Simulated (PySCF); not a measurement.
Members of one series of related molecules.

All values: PBE0/pcSseg-1 (PySCF) at GFN2-xTB geometries, gas phase, one conformer each.

Question: Rank by LUMO energy, lowest first.
A. `F[C@@H]1SCS[SiH2][C@H]1S[SiH3]`
B. `F[C@@H]1[SiH2]SCS[C@H]1F`
C. `F[C@@H]1SCS[SiH2][C@H]1C[SiH3]`
D. `FC[C@@H]1[SiH2]SCS[C@H]1F`
E. `S1CS[C@H](F)[C@@H]([SiH2]1)C(=S)C`
F. `C=C[C@@H]1[SiH2]SCS[C@@H]1F`

Answer: E (-2.28 eV), F (-0.54 eV), A (-0.37 eV), B (-0.22 eV), D (-0.07 eV), C (0.06 eV).

Question: Rank by HOMO–LUMO gap, lowest first.
A. `FC(F)[C@@H]1[SiH2]SCS[C@@H]1F`
B. `F[C@@H]1[SiH2]SCS[C@H]1F`
C. `CC(=S)[C@@H]1[SiH2]SCS[C@@H]1F`
D. `C=C(C)[C@@H]1[SiH2]SCS[C@@H]1F`
E. `C=C[C@@H]1[SiH2]SCS[C@@H]1F`

Answer: C (4.24 eV), E (6.14 eV), D (6.49 eV), B (6.74 eV), A (6.86 eV).

All values together:

```
                        SMILES                          change      formula  μ (D)  HOMO (eV)  LUMO (eV)  lowest IAO charge (e)  highest IAO charge (e)  lowest Hirshfeld charge (e)  highest Hirshfeld charge (e)
            F[C@H]1C[SiH2]SCS1                          parent    C3H7FS2Si   1.87      -6.72       0.12             -0.567 (C)             +0.692 (Si)                   -0.175 (C)                   +0.315 (Si)
CC(=S)[C@@H]1[SiH2]SCS[C@@H]1F      H on C replaced by C(S)CH3    C5H9FS3Si   2.30      -6.52      -2.28             -0.439 (C)             +0.698 (Si)                   -0.133 (C)                   +0.311 (Si)
    C#C[C@@H]1[SiH2]SCS[C@H]1F      H on C replaced by ethynyl    C5H7FS2Si   1.36      -6.80      -0.03             -0.441 (C)             +0.702 (Si)                   -0.113 (C)                   +0.317 (Si)
F[C@@H]1SCS[SiH2][C@H]1C[SiH3]      H on C replaced by CH2SiH3  C4H11FS2Si2   1.41      -6.79       0.06             -0.531 (C)             +0.674 (Si)                   -0.164 (C)                   +0.317 (Si)
   C=C[C@@H]1[SiH2]SCS[C@@H]1F        H on C replaced by vinyl    C5H9FS2Si   1.65      -6.68      -0.54             -0.440 (C)             +0.689 (Si)                   -0.128 (C)                   +0.306 (Si)
    CS[C@@H]1[SiH2]SCS[C@@H]1F         H on C replaced by SCH3    C4H9FS3Si   1.99      -6.61      -0.13             -0.502 (C)             +0.692 (Si)                   -0.140 (C)                   +0.297 (Si)
      F[C@@H]1[SiH2]SCS[C@H]1F            H on C replaced by F   C3H6F2S2Si   1.87      -6.95      -0.22             -0.441 (C)             +0.676 (Si)                   -0.108 (F)                   +0.304 (Si)
     FC[C@@H]1[SiH2]SCS[C@H]1F         H on C replaced by CH2F   C4H8F2S2Si   1.47      -6.93      -0.07             -0.439 (C)             +0.679 (Si)                   -0.138 (C)                   +0.309 (Si)
C=C(C)[C@@H]1[SiH2]SCS[C@@H]1F  H on C replaced by isopropenyl   C6H11FS2Si   1.80      -6.67      -0.18             -0.439 (C)             +0.692 (Si)                   -0.127 (C)                   +0.306 (Si)
F[C@@H]1SCS[SiH2][C@H]1S[SiH3]        H on C replaced by SSiH3   C3H9FS3Si2   2.49      -6.79      -0.37             -0.484 (C)             +0.692 (Si)                   -0.133 (C)                   +0.300 (Si)
     CC[C@@H]1[SiH2]SCS[C@H]1F         H on C replaced by C2H5   C5H11FS2Si   1.88      -6.72       0.14             -0.440 (C)             +0.673 (Si)                   -0.125 (C)                   +0.307 (Si)
 FC(F)[C@@H]1[SiH2]SCS[C@@H]1F         H on C replaced by CHF2   C4H7F3S2Si   1.04      -7.02      -0.16             -0.440 (C)             +0.685 (Si)                   -0.151 (C)                   +0.303 (Si)
```

Conformers: `[F:1][C@H:2]1[CH2:3][SiH2:4][S:5][CH2:6][S:7]1` with F1–C2–C3–Si4 54°, C2–C3–Si4–S5 56°, C3–Si4–S5–C6 -48°, Si4–S5–C6–S7 64°; `[CH3:1][C:2](=[S:3])[C@@H:4]1[SiH2:5][S:6][CH2:7][S:8][C@@H:9]1[F:10]` with C1–C2–C4–Si5 92°, C2–C4–Si5–S6 176°, C4–Si5–S6–C7 47°, Si5–S6–C7–S8 -61°, S6–C7–S8–C9 71°; `[CH:1]#[C:2][C@@H:3]1[SiH2:4][S:5][CH2:6][S:7][C@H:8]1[F:9]` with C2–C3–Si4–S5 -69°, C3–Si4–S5–C6 -48°, Si4–S5–C6–S7 64°, S5–C6–S7–C8 -73°; `[F:1][C@@H:2]1[S:3][CH2:4][S:5][SiH2:6][C@H:7]1[CH2:8][SiH3:9]` with Si6–C7–C8–Si9 -79°, F1–C2–S3–C4 -53°, C2–S3–C4–S5 -71°, S3–C4–S5–Si6 65°, C4–S5–Si6–C7 -52°; `[CH2:1]=[CH:2][C@@H:3]1[SiH2:4][S:5][CH2:6][S:7][C@@H:8]1[F:9]` with C1–C2–C3–Si4 -104°, C2–C3–Si4–S5 180°, C3–Si4–S5–C6 49°, Si4–S5–C6–S7 -63°, S5–C6–S7–C8 72°; `[CH3:1][S:2][C@@H:3]1[SiH2:4][S:5][CH2:6][S:7][C@@H:8]1[F:9]` with C1–S2–C3–Si4 -152°, S2–C3–Si4–S5 179°, C3–Si4–S5–C6 47°, Si4–S5–C6–S7 -62°, S5–C6–S7–C8 71°; `[F:1][C@@H:2]1[SiH2:3][S:4][CH2:5][S:6][C@H:7]1[F:8]` with F1–C2–Si3–S4 -77°, C2–Si3–S4–C5 -42°, Si3–S4–C5–S6 64°, S4–C5–S6–C7 -75°; `[F:1][CH2:2][C@@H:3]1[SiH2:4][S:5][CH2:6][S:7][C@H:8]1[F:9]` with F1–C2–C3–Si4 -64°, C2–C3–Si4–S5 -69°, C3–Si4–S5–C6 -49°, Si4–S5–C6–S7 65°, S5–C6–S7–C8 -72°; `[CH2:1]=[C:2]([CH3:3])[C@@H:4]1[SiH2:5][S:6][CH2:7][S:8][C@@H:9]1[F:10]` with C1–C2–C4–Si5 92°, C2–C4–Si5–S6 174°, C4–Si5–S6–C7 48°, Si5–S6–C7–S8 -61°, S6–C7–S8–C9 71°; `[F:1][C@@H:2]1[S:3][CH2:4][S:5][SiH2:6][C@H:7]1[S:8][SiH3:9]` with Si6–C7–S8–Si9 -156°, F1–C2–S3–C4 -52°, C2–S3–C4–S5 -73°, S3–C4–S5–Si6 63°, C4–S5–Si6–C7 -45°; `[CH3:1][CH2:2][C@@H:3]1[SiH2:4][S:5][CH2:6][S:7][C@H:8]1[F:9]` with C1–C2–C3–Si4 -74°, C2–C3–Si4–S5 -65°, C3–Si4–S5–C6 -52°, Si4–S5–C6–S7 65°, S5–C6–S7–C8 -71°; `[F:1][CH:2]([F:3])[C@@H:4]1[SiH2:5][S:6][CH2:7][S:8][C@@H:9]1[F:10]` with F1–C2–C4–Si5 -169°, C2–C4–Si5–S6 -176°, C4–Si5–S6–C7 47°, Si5–S6–C7–S8 -63°, S6–C7–S8–C9 72°.

Question: Give the shifts from the parent, `F[C@H]1C[SiH2]SCS1`.

Answer: 
```
                        SMILES  change in μ (D)  change in HOMO (eV)  change in LUMO (eV)
CC(=S)[C@@H]1[SiH2]SCS[C@@H]1F            +0.43                +0.20                -2.40
    C#C[C@@H]1[SiH2]SCS[C@H]1F            -0.51                -0.08                -0.15
F[C@@H]1SCS[SiH2][C@H]1C[SiH3]            -0.46                -0.07                -0.06
   C=C[C@@H]1[SiH2]SCS[C@@H]1F            -0.22                +0.04                -0.66
    CS[C@@H]1[SiH2]SCS[C@@H]1F            +0.12                +0.11                -0.25
      F[C@@H]1[SiH2]SCS[C@H]1F             0.00                -0.23                -0.34
     FC[C@@H]1[SiH2]SCS[C@H]1F            -0.40                -0.21                -0.19
C=C(C)[C@@H]1[SiH2]SCS[C@@H]1F            -0.07                +0.05                -0.30
F[C@@H]1SCS[SiH2][C@H]1S[SiH3]            +0.62                -0.07                -0.49
     CC[C@@H]1[SiH2]SCS[C@H]1F            +0.01                 0.00                +0.02
 FC(F)[C@@H]1[SiH2]SCS[C@@H]1F            -0.83                -0.30                -0.28
```

Cost: 12 timed runs behind this (PBE0/pcSseg-1 NMR shielding; inputs of 14 to 21 atoms) needed 39 s to 2.4 min of wall time each (median 91 s), on one thread of Arm Neoverse N1 or Intel Xeon 6975P-C. The hosts were shared, so the times are rough.
